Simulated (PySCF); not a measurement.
# Basis and Hamiltonian dependence of the excitation energy of Po²⁺

Po²⁺ [Xe] 4f14 5d10 6s2 6p2 (3P) → Po²⁺ [Xe] 4f14 5d10 6s2 6p1 6d1 (high-spin determinant). All values are computed (PySCF 2.14, energy differences of UHF-based or UKS calculations, no spin-orbit coupling). Values in eV.

```tsv
basis	Hamiltonian	functions	UHF	PBE	PBE0	MP2 (valence)	CCSD(T) (valence)
aug-cc-pVTZ-PP with ECP60MDF	ECP	55	12.662	11.761	12.100	12.422	10.694
def2-QZVPPD with the def2 core potential (60 electrons)	ECP	91	12.668	11.761	12.101	12.443	10.719
aug-cc-pVQZ-PP with ECP60MDF	ECP	92	12.662	11.752	12.092	12.425	10.720
aug-cc-pwCVTZ-PP with ECP60MDF	ECP	96	12.670	11.764	12.103	12.443	10.754
x2c-TZVPPall with one added diffuse shell each of s, p, d, f type	spin-free X2C	99	12.765	11.851	12.193	12.536	10.692
aug-cc-pVQZ-PP with one added diffuse shell each of s, p, d, f, g type with ECP60MDF	ECP	117	12.662	11.751	12.091	12.425	n/a
```

Frozen in the all-electron rows: valence: [Xe] 4f14 5d10; with a core potential, the same shells as far as they lie outside it.

One determinant mixes LS terms of the configuration, so the numbers do not refer to single terms. Spin-orbit coupling is strong in these open shells (close to jj coupling), so the scalar numbers refer to model states.
